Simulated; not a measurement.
All-electron atom: Md III in [Hg] 5f13.5 6p5.5 (fractional occupations, a model configuration).

All-electron calculation, Dirac Kohn-Sham, XLYP, spin-unpolarised, spherical densities, point nucleus; open shells are shared between the two j in proportion to 2j + 1. Program: a radial shooting solver on a logarithmic mesh with Libxc functionals.

Energy parts (eV):
total: -975800.92
kinetic: 1275986.63
electron-nucleus: -2593605.32
Hartree: 357482.87
exchange-correlation: -15665.10

Orbitals (lengths in bohr, moments of r in powers of bohr; <r^-3> diverges for s and p1/2):
\begin{tabular}{lrrrrr}
orbital & occ. & eigenvalue (eV) & <r^-3> & <r> & small-component weight \\ \hline
1s1/2 & 2 & -146275.4 & - & 0.01177 & 1.60e-01 \\
2s1/2 & 2 & -28347.32 & - & 0.04852 & 3.84e-02 \\
2p1/2 & 2 & -27394.41 & - & 0.03874 & 3.86e-02 \\
2p3/2 & 4 & -21222.18 & 49890 & 0.05031 & 3.12e-02 \\
3s1/2 & 2 & -7367.390 & - & 0.1271 & 1.34e-02 \\
3p1/2 & 2 & -6938.215 & - & 0.1188 & 1.33e-02 \\
3p3/2 & 4 & -5481.222 & 12900 & 0.1394 & 1.11e-02 \\
3d3/2 & 4 & -4835.531 & 2318 & 0.1196 & 1.10e-02 \\
3d5/2 & 6 & -4558.496 & 1678 & 0.1255 & 1.05e-02 \\
4s1/2 & 2 & -1982.115 & - & 0.2741 & 5.02e-03 \\
4p1/2 & 2 & -1784.364 & - & 0.2711 & 4.91e-03 \\
4p3/2 & 4 & -1387.074 & 3584 & 0.3104 & 4.07e-03 \\
4d3/2 & 4 & -1083.515 & 616.7 & 0.3037 & 3.85e-03 \\
4d5/2 & 6 & -1013.586 & 432.9 & 0.3149 & 3.66e-03 \\
4f5/2 & 6 & -613.4896 & 112.8 & 0.2971 & 3.31e-03 \\
4f7/2 & 8 & -593.9500 & 104.2 & 0.3024 & 3.23e-03 \\
5s1/2 & 2 & -466.3400 & - & 0.5559 & 1.76e-03 \\
5p1/2 & 2 & -384.6363 & - & 0.5724 & 1.65e-03 \\
5p3/2 & 4 & -280.8568 & 928.9 & 0.6549 & 1.32e-03 \\
5d3/2 & 4 & -163.5771 & 137.3 & 0.7148 & 1.10e-03 \\
5d5/2 & 6 & -148.3597 & 94.28 & 0.7430 & 1.03e-03 \\
5f5/2 & 5.78571 & -20.4782 & 12.95 & 1.072 & 5.46e-04 \\
5f7/2 & 7.71429 & -18.3640 & 11.43 & 1.117 & 5.12e-04 \\
6s1/2 & 2 & -76.0390 & - & 1.232 & 4.18e-04 \\
6p1/2 & 1.83333 & -51.9579 & - & 1.377 & 3.31e-04 \\
6p3/2 & 3.66667 & -36.4550 & 126.1 & 1.665 & 2.22e-04 \\
\end{tabular}

The highest occupied level is 5f7/2 at -18.364 eV. The density falls to 0.001 e/bohr^3 at r = 3.54 bohr.

Run time: the run behind this needed 0.32 s of wall time on one thread (processor not recorded).
